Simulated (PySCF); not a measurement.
Changes within a family of molecules, several properties at once.

PySCF, wB97X-D/def2-SVPD, density fitting, gas phase; each molecule at its own PBE0-D3(BJ)/def2-SVP geometry, one conformer. Singlet excitations by full TDDFT with frozen cores, triplets by Tamm–Dancoff TDDFT and ionisation energies by ΔSCF, from the lowest of the holes tried. 

Torsions of the conformers computed, which needn't be the lowest (atom-mapped SMILES):
- `[CH3:1][NH:2][SiH2:3][CH3:4]`: C1–N2–Si3–C4 -62°
- `[CH3:1][SiH2:2][S:3][CH3:4]`: C1–Si2–S3–C4 -179°
- `[CH3:1][SiH2:2][O:3][CH:4]([CH3:5])[CH3:6]`: C1–Si2–O3–C4 -172°, Si2–O3–C4–C5 -85°
- `[CH3:1][SiH2:2][CH:3]1[CH2:4][CH2:5][CH2:6]1`: C1–Si2–C3–C4 168°
- `[CH3:1][SiH2:2][NH:3][SiH3:4]`: C1–Si2–N3–Si4 -119°
- `[CH3:1][SiH2:2][O:3][CH:4]=[O:5]`: C1–Si2–O3–C4 179°, Si2–O3–C4–O5 0°
- `[CH3:1][SiH2:2][S:3][SiH3:4]`: C1–Si2–S3–Si4 180°

Reference: `C[SiH2]C#N`, with HOMO energy -11.44 eV, LUMO energy 1.17 eV, lowest singlet excitation 7.04 eV, lowest triplet excitation 5.88 eV, mean polarisability 54.4 au, dipole moment 4.06 D and vertical ionisation energy 11.86 eV.

Changes against it:

```tsv
molecule	Δ HOMO energy (eV)	Δ LUMO energy (eV)	Δ lowest singlet excitation (eV)	Δ lowest triplet excitation (eV)	Δ mean polarisability (au)	Δ dipole moment (D)	Δ vertical ionisation energy (eV)
C[SiH2]C1CCC1	+1.80	+1.06	+0.81	+1.78	+30.4	-3.23	-2.08
C[SiH2]N[SiH3]	+2.26	+0.61	-0.68	+0.22	+20.8	-2.84	-2.50
C[SiH2]OC=O	+1.04	+0.51	-1.20	-0.55	+2.9	-1.43	-0.90
C[SiH2]S[SiH3]	+2.30	+0.43	-0.82	-0.02	+35.1	-2.89	-2.45
```

Rows whose labels were lost:

```json
{"row": "P", "Δ HOMO energy (eV)": "+2.92", "Δ LUMO energy (eV)": "+1.03", "Δ lowest singlet excitation (eV)": "-0.88", "Δ lowest triplet excitation (eV)": "+0.10", "Δ mean polarisability (au)": "+7.3", "Δ dipole moment (D)": "-3.23", "Δ vertical ionisation energy (eV)": "-3.04"}
{"row": "Q", "Δ HOMO energy (eV)": "+1.70", "Δ LUMO energy (eV)": "+1.12", "Δ lowest singlet excitation (eV)": "+0.47", "Δ lowest triplet excitation (eV)": "+1.38", "Δ mean polarisability (au)": "+26.6", "Δ dipole moment (D)": "-3.68", "Δ vertical ionisation energy (eV)": "-1.95"}
{"row": "R", "Δ HOMO energy (eV)": "+2.83", "Δ LUMO energy (eV)": "+0.53", "Δ lowest singlet excitation (eV)": "-1.42", "Δ lowest triplet excitation (eV)": "-0.57", "Δ mean polarisability (au)": "+20.3", "Δ dipole moment (D)": "-3.04", "Δ vertical ionisation energy (eV)": "-2.88"}
```

Problem. Which row belongs to which of `CN[SiH2]C`, `C[SiH2]SC` and `C[SiH2]OC(C)C`?

Solution. P = `CN[SiH2]C`, Q = `C[SiH2]OC(C)C` and R = `C[SiH2]SC`. P and Q are told apart most clearly by the mean polarisability (+7.3 against +26.6 au); P and R are told apart most clearly by the mean polarisability (+7.3 against +20.3 au); Q and R are told apart most clearly by the lowest triplet excitation (+1.38 against -0.57 eV); Q comes close to the labelled row of `C[SiH2]C1CCC1` in every column.

Cost: 8 timed runs behind this (TDDFT wB97X-D/def2-SVPD; inputs of 9 to 18 atoms) took 27 s to 3.8 min of wall time each (median 64 s), on one thread (processor not recorded).
